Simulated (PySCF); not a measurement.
Screening by computed properties: pick the candidate that meets the target.

Each SMILES stands for a single optimised conformer of the isolated species, non-relativistic unless stated. Electronic properties by PySCF.

Dipoles, sizes and rotational constants follow the conformer. The torsions of the flexible species, by atom-mapped SMILES:
- `[CH3:1][CH2:2][N:3]([CH2:4][CH3:5])[CH:6]([CH3:7])[CH3:8]`: C1–C2–N3–C4 -79°, C2–N3–C4–C5 135°, C2–N3–C6–C7 -74°
- `[CH3:1][c:2]1[cH:3][c:4]([CH3:5])[p:6][c:7]([CH:8]=[O:9])[cH:10]1`: P6–C7–C8–O9 0°
- `[CH:1]#[C:2][c:3]1[p:4][c:5]([CH3:6])[o:7][c:8]1[CH2:9][CH3:10]`: O7–C8–C9–C10 99°
- `[OH:1][CH2:2][c:3]1[cH:4][cH:5][cH:6][o:7]1`: O1–C2–C3–C4 -114°, H–O1–C2–C3 -55°

Question: Wanted: dipole moment above 1.8 D (PBE0/pcSseg-1) and HOMO energy below -6.8 eV (PBE0/pcSseg-1), at GFN2-xTB geometries. Which candidate meets both?
A. `OCc1ccco1`
B. `CCN(CC)C(C)C`
C. `p1c(cc(cc1C=O)C)C`
D. `C#Cc1pc(C)oc1CC`

Answer: C. Computed values:
```csv
species,dipole moment,HOMO energy
CCN(CC)C(C)C,0.63 D,-5.73 eV
OCc1ccco1,1.63 D,-6.66 eV
C#Cc1pc(C)oc1CC,1.95 D,-6.43 eV
p1c(cc(cc1C=O)C)C,4.99 D,-7.02 eV
```

Timing: 4 timed runs behind this (PBE0/pcSseg-1 NMR shielding; inputs of 13 to 25 atoms) took 14 s to 2.2 min of wall time each, on one thread of Arm Neoverse V2 (where recorded). Some hosts were shared with other jobs.
